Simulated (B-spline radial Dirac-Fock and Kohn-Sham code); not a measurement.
Method: Dirac-Fock ΔSCF + Breit + QED. Computed with an atomic code on a B-spline grid. Free atoms and ions in their tabulated ground configurations, energies from the vacuum level.

Q: Order these levels by binding energy, lowest first.
A. La⁺ 2p1/2
B. I⁶⁺ 2s
C. Cf⁴⁺ 3d3/2
D. Sm 2p3/2
E. Md⁷⁺ 3s
F. Pb⁶⁺ 3s

A: F (3949.1 eV), C (4542.3 eV), B (5283.1 eV), A (5908.5 eV), D (6720.1 eV), E (7574.1 eV).

Q: Order these levels by binding energy, lowest first.
A. Se⁴⁺ 2s
B. U⁶⁺ 4s
C. Es 4s
D. Nd⁵⁺ 3s
E. Sm²⁺ 3p1/2
F. Lu⁶⁺ 3s

A: B (1536.3 eV), E (1562.8 eV), D (1660.3 eV), A (1723.8 eV), C (1893.0 eV), F (2599.1 eV).
